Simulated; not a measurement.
Dispersion coefficients C6 (hartree bohr^6) between ground-configuration atoms and ions, from the Casimir-Polder integral (3/pi) of alpha_A(iw) alpha_B(iw). Method: scalar-relativistic Kohn-Sham, LDA (Slater exchange, VWN5 correlation), spin-unpolarised, spherical densities, finite nucleus; Fermi nuclear charge, rms radius of each element as measured or else 0.836 A^(1/3) + 0.57 fm; computed with a radial shooting solver on a logarithmic mesh with Libxc functionals. Response by self-consistent Sternheimer equations with the Hartree and adiabatic LDA kernel, the relativistic mass of each level held fixed and spin-orbit coupling left out. For heavy and open-shell atoms this level of theory can miss by tens of per cent.

| C6 | Cd2+ | Bi3+ | Ni | Bk2+ | La | H | Ir | Zn |
|---|---|---|---|---|---|---|---|---|
| Cd2+ | 29.02 |  |  |  |  |  |  |  |
| Bi3+ | 40.60 | 57.56 |  |  |  |  |  |  |
| Ni | 78.56 | 119.1 | 341.0 |  |  |  |  |  |
| Bk2+ | 50.02 | 70.74 | 146.3 | 87.15 |  |  |  |  |
| La | 202.0 | 313.1 | 1015 | 389.0 | 3259 |  |  |  |
| H | 16.04 | 24.25 | 67.20 | 29.62 | 194.4 | 13.45 |  |  |
| Ir | 103.3 | 153.6 | 401.7 | 188.3 | 1153 | 80.23 | 485.4 |  |
| Zn | 70.13 | 105.8 | 296.0 | 129.9 | 871.7 | 58.57 | 351.0 | 257.4 |

Static polarisabilities (bohr^3): Cd2+ ([Kr] 4d10) 5.672, Bi3+ ([Hg]) 9.387, Ni ([Ar] 3d8 4s2) 43.59, Bk2+ ([Rn] 5f9) 12.39, La ([Xe] 5d1 6s2) 184.3, H (1s1) 7.537, Ir ([Xe] 4f14 5d7 6s2) 44.62, Zn ([Ar] 3d10 4s2) 36.15. The combination rule 2 Ca Cb / ((alpha_b/alpha_a) Ca + (alpha_a/alpha_b) Cb) gives 66.29 for Cd2+-Zn, against 70.13 from the integral.

Time and hardware: 8 timed runs behind this needed 0.04 to 0.82 s of wall time each (median 0.51 s), on one thread (processor not recorded).
